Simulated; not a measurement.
```yaml
crystal:
  periodic: [false, false, false]
  atoms:
    - {symbol: O, position_ang: [1.328588, -2.319121, 1.471247]}
    - {symbol: C, position_ang: [0.579230, -1.553572, 1.004097]}
    - {symbol: N, position_ang: [-0.243524, -0.806047, 0.553823]}
    - {symbol: Sn, position_ang: [-0.370323, 0.866227, -0.576316]}
    - {symbol: H, position_ang: [-1.624857, 0.548944, -1.675080]}
    - {symbol: H, position_ang: [-0.747505, 2.118361, 0.508604]}
    - {symbol: H, position_ang: [1.139591, 1.077206, -1.331976]}
basis:
  gaussian: {orbitals: def2-TZVP}
hamiltonian: {xc: {name: B97}}
output: {forces: true}
```

```sh
$ dft run in.yaml --threads 4 --pin off --events-out ev --progress --plain --max-ram 10444MiB
```

Output, abridged:

```
Functional definition: B97
1050 factors; their error is unknown
mean field evaluation 1: about -10448.8528 eV, gradient 6.0e1 eV
mean field evaluation 2: about -10440.2028 eV, gradient 8.6e1 eV
mean field evaluation 4: about -10455.0189 eV, gradient 9.5e0 eV
mean field evaluation 8: about -10455.2554 eV, gradient 2.6e-1 eV
mean field evaluation 16: about -10455.2554 eV, gradient 1.8e-5 eV
mean field -10455.25543844 eV, -384.2235505361 hartree, gradient 1.8e-5 eV, S^2 0.000000; 0 other end points of the search recorded, 0 dependent functions left out
reference -10455.25546824 eV, -384.2235516310 hartree; 23, 23 occupied and 138, 138 virtual orbitals, 1050 factors
Total energy: -10455.25546824 eV, -384.2235516310 hartree
Atom 0 at     1.328588    -2.319121     1.471247 Å, force     0.329044    -0.345503     0.211068 eV/Å
Atom 1 at     0.579230    -1.553572     1.004097 Å, force     0.013300     0.022598    -0.015709 eV/Å
Atom 2 at    -0.243524    -0.806047     0.553823 Å, force    -0.318571     0.098399    -0.044433 eV/Å
Atom 3 at    -0.370323     0.866227    -0.576316 Å, force    -0.018396     0.156920    -0.105386 eV/Å
Atom 4 at    -1.624857     0.548944    -1.675080 Å, force    -0.053485    -0.008429    -0.048631 eV/Å
Atom 5 at    -0.747505     2.118361     0.508604 Å, force    -0.017625     0.058876     0.041869 eV/Å
Atom 6 at     1.139591     1.077206    -1.331976 Å, force     0.065733     0.017139    -0.038778 eV/Å
Dipole moment:    -0.183674     0.592077    -0.390548 e Å
```

Run time 2.8 s (4 threads of an Arm Neoverse V2 on a shared host); peak host memory 0.36 GiB.
